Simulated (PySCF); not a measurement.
Here is a job for PySCF.
```python
from pyscf import gto, scf, dft

mol = gto.M(
    atom='''
B     0.643847    0.543183   -0.060728
As   -0.789694   -0.672553    0.169397
H    -0.403359   -1.612649   -0.821034
H    -1.688453    0.109764   -0.506068
F     0.534700    1.729509   -0.193705
F     2.036597    0.130767   -0.369076
''',
    basis='sto-3g',
    charge=0,
    spin=0,
    verbose=3,
)

mf = dft.RKS(mol)
mf.xc = 'pbe'
mf.kernel()
g = mf.nuc_grad_method()
grad = g.kernel()
```

What does this run give for the HOMO energy, Mulliken (on the basis functions themselves) charges in atom order?


The HOMO energy is -2.97 eV and the Mulliken (on the basis functions themselves) charges in atom order is B1 0.16, As2 0.11, H3 -0.03, H4 -0.05, F5 -0.07, F6 -0.11.
